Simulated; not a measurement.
Values are calculated unless marked as measured or tabulated.
Species: Be. Configuration: [He] 2s2. Level of theory: scalar-relativistic Kohn-Sham, exchange-only B88, spin-unpolarised, spherical densities, point nucleus (a radial shooting solver on a logarithmic mesh with Libxc functionals).

Radial electron density D(r) = 4 pi r^2 rho(r):

```
   r/bohr * D(r) (the largest magnitude, 3.96, reaches the edge; | marks zero)
  0.02122 | *
  0.02354 |  *
  0.02612 |  *
  0.02899 |   *
  0.03216 |    *
  0.03569 |     *
   0.0396 |      *
  0.04429 |        *
  0.04915 |         *
  0.05453 |           *
  0.06051 |             *
  0.06714 |               *
   0.0745 |                  *
  0.08266 |                     *
  0.09172 |                        *
   0.1026 |                            *
   0.1138 |                                *
   0.1263 |                                    *
   0.1402 |                                       *
   0.1555 |                                           *
   0.1726 |                                              *
   0.1915 |                                                 *
   0.2125 |                                                    *
   0.2376 |                                                     *
   0.2637 |                                                      *
   0.2926 |                                                     *
   0.3247 |                                                    *
   0.3602 |                                                 *
   0.3997 |                                             *
   0.4435 |                                        *
   0.4922 |                                  *
   0.5505 |                            *
   0.6108 |                      *
   0.6778 |                 *
    0.752 |             *
   0.8345 |         *
   0.9259 |       *
    1.027 |      *
     1.14 |      *
    1.275 |       *
    1.415 |        *
     1.57 |         *
    1.742 |          *
    1.933 |          *
    2.145 |          *
     2.38 |         *
    2.641 |        *
    2.954 |       *
    3.277 |     *
    3.637 |    *
    4.035 |  *
    4.477 | *
    4.968 |*
    5.513 |*
    6.117 *
    6.842 *
    7.592 *
    8.424 *
    9.347 *
```

D(r) has 2 maxima, at r = 0.264, 2.03 bohr, and minima at 1.10 bohr, inside which lie 2.06 electrons.

Timing: the run behind this took 0.05 s on one thread (processor not recorded).
